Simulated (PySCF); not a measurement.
## Radial density of Pu⁺ (plutonium, charge +1)

TPSSh, [Rn] 5f6 7p1, one real determinant (an excited configuration). All numbers are calculated (PySCF 2.14, scalar relativity by spin-free X2C-1e, in ANO-RCC-VTZP).

| r (bohr) | 4πr²ρ (e/bohr) | 4πr²(ρα − ρβ) |
| --- | --- | --- |
| 0.0111 | 131.9 | 0.0013 |
| 0.0187 | 121.1 | 0.0031 |
| 0.0315 | 171.7 | 0.0035 |
| 0.0530 | 168.4 | 0.0007 |
| 0.0892 | 159.3 | 0.1000 |
| 0.150 | 148.1 | 0.6762 |
| 0.252 | 125.3 | 1.1186 |
| 0.425 | 69.51 | 0.0096 |
| 0.714 | 39.28 | 3.2764 |
| 1.20 | 16.00 | 4.6704 |
| 2.02 | 5.419 | 1.3724 |
| 3.40 | 0.5462 | 0.3109 |
| 5.72 | 0.1971 | 0.1966 |
| 9.62 | 0.01152 | 0.0115 |

Densities and radii are taken from the X2C orbitals without a picture-change correction, which distorts them close to the nucleus.

⟨L²⟩ = 14.02 against 20 for a pure G term, so this real determinant mixes terms. Spin-orbit coupling, absent here, splits the open shell strongly.
